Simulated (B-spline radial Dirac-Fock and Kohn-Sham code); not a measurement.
**How the binding energies of Cr⁶⁺ add up**

System: Cr⁶⁺ in the configuration [Ne] 3s2 3p6, inside a Watson sphere of charge -6 and radius 3 Å (a model of the Madelung potential; inside it an electron's potential energy is raised by 28.8 eV); nuclear rms radius 3.6452 fm (A = 52).

The computed values come from an atomic code on a B-spline grid: Dirac-Fock energy differences between relaxed states, corrected for Breit and QED terms. The model has no electron correlation. Energies are counted from the vacuum level.

All terms are in eV, carry their sign (relaxation lowers the binding energy) and add up to the binding energy; ⟨r⟩ is the mean radius of the orbital in the initial state.

```
  subshell  −ε (Koopmans)  relaxation  Gaunt  retardation    QED  binding energy  ⟨r⟩ (bohr)
    K (1s)         6131.8      -30.85  -6.42         0.39  -2.73          6092.2       0.064
   L1 (2s)          814.4       -8.56  -0.38         0.01  -0.26           805.2       0.291
L2 (2p1/2)          701.0       -9.99  -0.71         0.07   0.04           690.5       0.257
L3 (2p3/2)          692.3       -9.84  -0.48         0.07   0.02           682.0       0.259
   M1 (3s)          169.4       -1.06  -0.05         0.00  -0.04           168.3       0.845
M2 (3p1/2)          132.6       -1.08  -0.09         0.01   0.01           131.5       0.872
M3 (3p3/2)          131.3       -1.06  -0.05         0.01   0.00           130.2       0.878
```

For the deepest level, K (1s), the Breit terms make up -0.099 % of the binding energy, QED -0.045 % and orbital relaxation -0.506 %.
